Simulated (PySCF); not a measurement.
## First-order multiplets

Bonds: Cu1-N2 1.947 Å, N2-C3 1.340 Å, N2-C7 1.340 Å, C3-C4 1.390 Å, C4-C5 1.393 Å, C5-C6 1.393 Å, C6-C7 1.390 Å. Cu1 carries H13; C3 carries H8; C4 carries H9; C5 carries H10; C6 carries H11; C7 carries H12.

Non-relativistic, a single conformation, isolated molecule, rapidly exchanging positions averaged. PBE0-D3(BJ)/def2-SVP geometry; spin–spin couplings from PBE/pcJ-1 (pcSseg-1 on Cu) (spin–dipole term only in couplings to heteroatoms); shieldings: GIAO B3LYP/pcSseg-1 (pcSseg-2 on Cu); PySCF 2.14.

References, each an isolated molecule treated in the same way: 13C (179.24 ppm), 1H (31.38 ppm) against TMS.

Spectrometer: 600 MHz for 1H. First-order analysis; couplings under 1 Hz (under 4 Hz in carbon signals) are ignored, and nearly equal couplings are merged; the smaller ones broaden or split the lines further.

Problem. What pattern does C4/C6 show in the proton-coupled 13C spectrum?

Solution. A doublet of doublets of doublets at δ 131.2: 160.4 Hz to H9/H11 (1 × 1H, 1 bond away), 7.6 Hz to H8/H12 (1 × 1H, 2 bonds away), 6.8 Hz to H9/H11 (1 × 1H, 3 bonds away). Lines in Hz from the centre (relative intensity): +87.4 (1), +80.6 (1), +79.8 (1), +73.0 (1), -73.0 (1), -79.8 (1), -80.6 (1), -87.4 (1). The outer lines are 174.8 Hz apart, the sum of the couplings kept, or 1.159 ppm at this field.

Problem. What pattern does C5 show in the proton-coupled 13C spectrum?

Solution. A doublet of triplets at δ 144.4: 158.0 Hz to H10 (1 × 1H, 1 bond away), 6.5 Hz to H8/H12 (2 × 1H, 3 bonds away). Lines in Hz from the centre (relative intensity): +85.5 (1), +79.0 (2), +72.5 (1), -72.5 (1), -79.0 (2), -85.5 (1). The outer lines are 171.0 Hz apart, the sum of the couplings kept, or 1.133 ppm at this field.

Problem. What pattern does H10 show (1H)?

Solution. A triplet of triplets at δ 7.73: 7.9 Hz to H9/H11 (2 × 1H, 3 bonds away), 1.7 Hz to H8/H12 (2 × 1H, 4 bonds away). Lines in Hz from the centre (relative intensity): +9.6 (1), +7.9 (2), +6.2 (1), +1.7 (2), +0.0 (4), -1.7 (2), -6.2 (1), -7.9 (2), -9.6 (1). The outer lines are 19.2 Hz apart, the sum of the couplings kept, or 0.032 ppm at this field.

Wall times with 13 atoms in the input: B3LYP/pcSseg-1 Cu:pcSseg-2 NMR shielding, 35 s; PBE/pcJ-1 Cu:pcSseg-1 indirect spin-spin coupling, 65 s. They ran on one thread of Arm Neoverse V1. The times give a sense of scale, and aren't a controlled comparison. The hosts were shared with other jobs, which can slow a run.
